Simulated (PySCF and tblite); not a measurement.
Values are calculated unless marked as measured or tabulated.
System: C₅H₈OS, numbered as in [CH3:1][C:2](=[O:3])/[CH:4]=[C:5](/[CH3:6])[SH:7].

For the rotation about the C5–S7 bond (torsion C4–C5–S7–H from 0° to 180°, rising): electronic barrier 12.46 kcal/mol, zero-point change -0.74 kcal/mol, thermal and entropy terms at 350 K a further -0.25 kcal/mol (symmetry numbers apart). The minimum is Cs, the saddle C1. Level: PBE0/pcSseg-1 + D3(BJ), IEF-PCM chloroform on GFN2-xTB stationary points, with GFN2-xTB thermal terms. Rate constants are transition-state-theory values, counting equivalent paths, without tunnelling. (PySCF 2.14 with density fitting, tblite 0.8.)

(1) How many equivalent paths lead out of the minimum?

(2) Work out the rate at 350 K.

Answers

(1) 2: the symmetry number of the minimum is 1, that of the saddle displaced along its mode 1, and the displaced saddle is chiral while the minimum is not, which doubles the count.

(2) ΔG‡ = 11.47 kcal/mol; k_B T/h = 7.3×10¹² s⁻¹; exp(−ΔG‡/RT) = 6.9×10⁻⁸; times 2 gives k = 1×10⁶ s⁻¹. Wigner's tunnelling factor for the 335i cm⁻¹ mode would be 1.08.

The run behind this (15 atoms in its input) took 68 s (wall time) on one thread of Arm Neoverse V1, with a peak memory of 0.87 GiB. The host was shared with other jobs.
